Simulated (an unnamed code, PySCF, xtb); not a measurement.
Pulling on the O6–H7 bond in AlH5O2 (SMILES O.[OH][AlH2]) (multiplicity 1 held, fragments rigid). Energies count from the point at 0.975 Å.
Geometry at that point (charge 0, multiplicity 1):
```csv
atom,x (Å),y (Å),z (Å)
Al,0.6369,-0.3381,-0.2165
H,1.1816,-1.6142,0.5474
H,1.6371,0.6731,-0.9246
O,-0.9788,-0.4324,-0.8683
H,-1.4064,-1.2539,-1.1093
O,-0.1270,0.9155,1.1627
H,-1.0434,0.9007,0.8291
H,0.1975,1.8242,1.1170
```

Restricted levels (R-, RO-) in cc, def2 and unpolarised 6-31G sets keep to the state of the molecule at rest. U- levels take the lowest unrestricted solution at each point, which mixes spins at long bonds. Active spaces are followed from a long bond inwards. Levels need not reach the same state.

Correlated levels freeze the cores. Rows in 6-31G* carry no dispersion term and start afresh at each structure (6-31G* with six Cartesian d functions). MP2/6-31G* freezes PySCF's default core.

Programs: unnamed code (Gaussian basis) for Hartree–Fock, density functionals and correlated methods; PySCF for 6-31G* rows; xtb for the GFN methods. Each number belongs to the level named beside it. The GFN methods have no spin term and hold the electronic entropy of 300 K.

```
level                                      energy at R = 3.121 Å (kcal/mol)
-----------------------------------------  --------------------------------
GFN2-xTB                                                             111.67
R-HF/6-31G*                                                          210.54
U-PBE/cc-pV(T+d)Z                                                    111.47
U-r2SCAN/cc-pV(T+d)Z                                                 116.48
R-B3LYP/cc-pV(T+d)Z                                                  152.86
U-B3LYP/cc-pV(T+d)Z                                                  120.90
R-MP2/6-31G*                                                              ?
FIC-NEVPT4(SD) on CASSCF(4,3)/cc-pV(T+d)Z                            132.33
FIC-MRCISD+Q on CASSCF(4,3)/cc-pV(T+d)Z                              131.42
```

**Question.** Some entries are withheld; supply them.

**Answer.** 
- R-MP2/6-31G*, energy at R = 3.121 Å (kcal/mol): 159.60

Doubts at one or more of the structures used: a restricted determinant that unrestricted orbitals would lower (R-HF/6-31G*, R-B3LYP/cc-pV(T+d)Z, R-MP2/6-31G*); a spin-contaminated determinant (U-PBE/cc-pV(T+d)Z, U-r2SCAN/cc-pV(T+d)Z, U-B3LYP/cc-pV(T+d)Z); active orbitals that take no part (FIC-NEVPT4(SD) on CASSCF(4,3)/cc-pV(T+d)Z, FIC-MRCISD+Q on CASSCF(4,3)/cc-pV(T+d)Z).

The unnamed code is a quantum-chemistry and plane-wave program.
